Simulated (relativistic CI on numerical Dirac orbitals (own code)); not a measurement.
Slater and spin-orbit integrals, Ts⁶³⁺

Computed by Dirac-Coulomb-Breit CI, KLI orbitals optimised for each configuration, model QED (radiative potential, 1s self-energy scaled to tabulated hydrogen-like ionisation energies up to Z = 110 and extrapolated), unscaled Slater integrals (own radial code, finite nucleus).

Slater integrals F^k, G^k are unscaled and averaged over j, outside the closed core [Ar] 3d10 4d10; ζ comes from projecting the Hamiltonian with its Breit term on Σ l·s of the shell.

- 4s2.4p6.4f8: F^2(4f,4f) = 492430, F^4(4f,4f) = 323440, F^6(4f,4f) = 237360, ζ(4f) = 121340 cm⁻¹; <r>(4f) = 0.2167, <r^2>(4f) = 0.05325 (bohr units).
- 4s2.4p6.4f7.5s: F^2(4f,4f) = 494630, F^4(4f,4f) = 324970, F^6(4f,4f) = 238510, ζ(4f) = 122630, G^3(4f,5s) = 73215 cm⁻¹; <r>(4f) = 0.2159, <r^2>(4f) = 0.05283, <r>(5s) = 0.3671, <r^2>(5s) = 0.1511 (bohr units).
- 4s2.4p5.4f9: ζ(4p) = 5.7707e+06, F^2(4f,4f) = 491980, F^4(4f,4f) = 323120, F^6(4f,4f) = 237120, F^2(4p,4f) = 441710, G^2(4p,4f) = 348320, G^4(4p,4f) = 255560, ζ(4f) = 120540 cm⁻¹; <r>(4p) = 0.2267, <r^2>(4p) = 0.05895, <r>(4f) = 0.2169, <r^2>(4f) = 0.05333 (bohr units).

Averages of the first 5 configurations, taken without configuration mixing, which lowers the lowest level and can move excited configurations by several eV; other configurations of the list can lie among them:

```tsv
Configuration	Parity	States	Average energy above the lowest level (eV)
4s2.4p6.4f8	even	3003	150.5
4s2.4p6.4f7.5s	odd	6864	788.1
4s2.4p5.4f9	even	12012	1599.4
4s.4p6.4f9	odd	4004	2575.3
4p6.4f9.5s	odd	4004	5647.4
```

Cost: the run behind this took 1.3 s on one thread (processor not recorded).
